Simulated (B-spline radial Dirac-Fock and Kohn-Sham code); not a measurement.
The Eu-like isoelectronic sequence (63 electrons), Z = 77 to 85

Model: Dirac-Fock (average of configuration) total-energy differences with a finite nucleus, the Breit interaction including its frequency dependence, and self-energy and vacuum-polarisation corrections. Program: a radial B-spline solver. Binding energies in eV, tabulated ground configurations ([Kr] 4d10 4f14 5s2 5p1 throughout). Electron correlation is not included.

```
  ion    2p3/2      3s  4f5/2  outermost level  NIST ionisation energy
Ir¹⁴⁺  11515.6  3473.2  347.7       305.9 (5p)                329 ± 16
Pt¹⁵⁺  11897.2  3630.4  389.7       337.0 (5p)                358 ± 17
Au¹⁶⁺        ?       ?      ?                ?                       ?
Hg¹⁷⁺  12682.3  3959.4  479.5       403.1 (5p)                429 ± 21
Tl¹⁸⁺  13085.7  4131.4  527.2       438.0 (5p)                467 ± 24
Pb¹⁹⁺  13496.4  4308.3  576.7       474.2 (5p)                507 ± 25
Bi²⁰⁺  13914.4  4490.4  628.1       511.6 (5p)                550 ± 30
Po²¹⁺  14339.6  4677.5  681.2       550.4 (5p)                590 ± 30
At²²⁺  14772.1  4870.0  736.2       590.4 (5p)                630 ± 30
```

Q: Fill in the row of Au¹⁶⁺.

A: 2p3/2 12286.1, 3s 3792.5, 4f5/2 433.7, outermost 369.4 (5p), NIST 392 ± 20 eV.

NIST's values are for the lowest levels; a dash marks a value that is missing or belongs to another shell. Their kind here: theoretical. Where a p, d or f shell is open in either ion the computed value averages over both j values and all terms, while the table refers to the lowest levels; that difference holds spin-orbit splitting (largest in heavy or highly charged ions), term energies where several electrons share open shells, and correlation, and it can reach 10 % or more.
